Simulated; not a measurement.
Species: U4+. Configuration: [Rn] 5f1 7s1 (not the ground configuration).

Calculated with a radial shooting solver on a logarithmic mesh with Libxc functionals: Dirac Kohn-Sham, XLYP, spin-unpolarised, spherical densities, finite nucleus; open shells fill j = l - 1/2 first; Fermi nuclear charge, rms radius 5.8571 fm.

Energy parts (eV):
part                       energy
total                  -763676.35
kinetic                 933880.94
electron-nucleus      -1965357.04
Hartree                 280844.62
exchange-correlation    -13044.87

Orbitals (lengths in bohr, moments of r in powers of bohr):
| orbital | occ. | eigenvalue (eV) | <r^4> | <r> | <1/r> |
|---|---|---|---|---|---|
| 1s1/2 | 2 | -115707.1 | 1.963e-07 | 0.01366 | 122.4 |
| 2s1/2 | 2 | -21649.57 | 0.00002663 | 0.05655 | 30.96 |
| 2p1/2 | 2 | -20900.85 | 0.00001520 | 0.04576 | 30.95 |
| 2p3/2 | 4 | -17073.03 | 0.00002871 | 0.05599 | 22.79 |
| 3s1/2 | 2 | -5500.096 | 0.0009471 | 0.1472 | 11.27 |
| 3p1/2 | 2 | -5154.470 | 0.0008018 | 0.1382 | 11.19 |
| 3p3/2 | 4 | -4272.610 | 0.001274 | 0.1566 | 9.031 |
| 3d3/2 | 4 | -3716.503 | 0.0008069 | 0.1351 | 8.934 |
| 3d5/2 | 6 | -3537.525 | 0.0009214 | 0.1405 | 8.498 |
| 4s1/2 | 2 | -1435.648 | 0.01924 | 0.3201 | 4.832 |
| 4p1/2 | 2 | -1278.951 | 0.01956 | 0.3183 | 4.725 |
| 4p3/2 | 4 | -1048.990 | 0.02984 | 0.3548 | 3.983 |
| 4d3/2 | 4 | -797.0828 | 0.03135 | 0.3516 | 3.803 |
| 4d5/2 | 6 | -754.7741 | 0.03523 | 0.3626 | 3.650 |
| 4f5/2 | 6 | -423.8341 | 0.03769 | 0.3519 | 3.383 |
| 4f7/2 | 8 | -412.8088 | 0.03989 | 0.3574 | 3.326 |
| 5s1/2 | 2 | -354.5344 | 0.3467 | 0.6671 | 2.146 |
| 5p1/2 | 2 | -293.4616 | 0.4155 | 0.6935 | 2.036 |
| 5p3/2 | 4 | -238.7576 | 0.6354 | 0.7714 | 1.763 |
| 5d3/2 | 4 | -148.5834 | 1.060 | 0.8612 | 1.546 |
| 5d5/2 | 6 | -140.3692 | 1.199 | 0.8881 | 1.490 |
| 6s1/2 | 2 | -88.8602 | 7.183 | 1.426 | 0.9379 |
| 6p1/2 | 2 | -70.0427 | 10.61 | 1.563 | 0.8469 |
| 6p3/2 | 4 | -59.5407 | 16.54 | 1.748 | 0.7416 |
| 5f5/2 | 1 | -45.7801 | 6.435 | 1.266 | 1.028 |
| 5f7/2 | 0 | -44.7236 | 6.917 | 1.289 | 1.008 |
| 6d3/2 | 0 | -36.1527 | 46.47 | 2.237 | 0.5712 |
| 6d5/2 | 0 | -35.0035 | 52.06 | 2.303 | 0.5532 |
| 7s1/2 | 1 | -32.4944 | 133.0 | 2.987 | 0.4323 |
| 7p1/2 | 0 | -26.9878 | 209.4 | 3.344 | 0.3853 |
| 7p3/2 | 0 | -24.5382 | 292.6 | 3.644 | 0.3513 |
| 6f5/2 | 0 | -17.1561 | 407.6 | 3.877 | 0.3289 |
| 6f7/2 | 0 | -17.0364 | 420.8 | 3.910 | 0.3266 |

The highest occupied level is 7s1/2 at -32.494 eV. The configuration is held as typed, so some empty levels lie below it. The density falls to 0.001 e/bohr^3 at r = 4.06 bohr.

Timing: the calculation behind this took 0.23 s of wall time on one thread (processor not recorded).
